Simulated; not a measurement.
The seaborgium anion Sg- inside a hard spherical wall (all orbitals vanish at R), configuration held at [Rn] 5f14 6d5 7s2 and not refilled when levels cross. Method: scalar-relativistic Kohn-Sham, PBE, spin-unpolarised, spherical densities, finite nucleus; Fermi nuclear charge, rms radius 5.97 fm (estimated from 0.836 A^(1/3) + 0.57 fm); computed with a radial shooting solver on a logarithmic mesh with Libxc functionals. Eigenvalues in eV, with the zero of energy where the potential of the charges vanishes at infinity; a dash marks a level that is unbound or too diffuse for the functional's potential to be trusted. A positive occupied level is held by the wall or, in an anion where self-interaction has pushed it up, behind a barrier. The pressure on the wall is -dE/dV.

R (bohr)  E (hartree)  kinetic (hartree)    e(6p)    e(5f)   e(7s)   e(6d)  e(7p, empty)  e(7d, empty)  pressure (GPa)
20        -40454.4154          51249.196  -34.281  -23.656  -1.568   1.894             -             -         0.00175
15        -40454.4136          51249.188  -33.927  -23.300  -1.279   2.209         2.649         3.780         0.00539
12        -40454.4110          51249.188  -33.629  -22.999  -1.057   2.467         3.159         5.211          0.0235
7         -40454.3568          51249.423  -31.477  -20.797   0.515   4.314         6.165        13.064            2.17
6         -40454.2803          51249.768  -29.799  -19.052   1.879   5.781         8.494        18.070            7.85
4         -40453.3643          51253.351  -20.707   -9.211  12.337  14.870        25.471        47.627             182
3.5       -40452.4478          51256.841  -15.702   -3.550  20.626  20.831        38.436        67.086             499
2.5       -40445.0091          51285.967    7.912   22.586  73.394  52.694        113.09        165.34            6560
2         -40427.8685          51350.920   45.852   58.562  167.64  104.94        232.51        308.15           35800
1.5       -40356.6726          51600.889   173.94   151.95  461.28  272.34        578.26        694.46          300000

Run times: 10 timed runs behind this took 0.17 to 0.47 s of wall time each (median 0.18 s), on one thread (processor not recorded).
